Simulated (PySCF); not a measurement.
Members of one family of related compounds. Theory: PySCF, TDDFT CAM-B3LYP/def2-SVPD, vertical, gas phase, core orbitals frozen in the response. Geometries: GFN2-xTB; one conformer of each isolated species. Triplets are in the Tamm–Dancoff approximation. 'Strongest' means the level of largest summed f among the lowest 8 singlets; it needn't be the same kind of state in each.

**Question.** Rank by computed lowest triplet energy, lowest first.
A. `N#CCC(=O)O[SiH3]`
B. `O=C(O[SiH3])CC(F)F`
C. `C=CCCC(O[SiH3])=O`
D. `CC#CCC(=O)O[SiH3]`

**Answer.** C (4.49 eV), D (5.17 eV), A (5.30 eV), B (5.45 eV).

| SMILES | T1 (eV) | f (strongest) | HOMO (eV) | gap (eV) | LUMO (eV) | first f ≥ 0.01 (nm) | S1 mainly |
| --- | --- | --- | --- | --- | --- | --- | --- |
| C=CCCC(=O)O[SiH3] | 4.49 | 0.25 | -9.01 | 9.97 | 0.96 | 168 | H-1→L (43%) |
| CC#CCC(=O)O[SiH3] | 5.17 | 0.05 | -8.80 | 9.66 | 0.86 | 216 | H-2→L+1 (42%) |
| N#CCC(=O)O[SiH3] | 5.30 | 0.08 | -10.27 | 10.61 | 0.34 | 155 | H→L (77%) |
| O=C(CC(F)F)O[SiH3] | 5.45 | 0.09 | -10.23 | 10.82 | 0.59 | 158 | H→L+1 (67%) |

H and L stand for HOMO and LUMO.

Run times: 4 timed runs behind this (TDDFT CAM-B3LYP/def2-SVPD; inputs of 12 to 18 atoms) took 36 s to 3.3 min of wall time each, on one thread of Intel Xeon Platinum 8259CL or Intel Xeon at 2.5 GHz. The hosts were shared, so the times are rough.
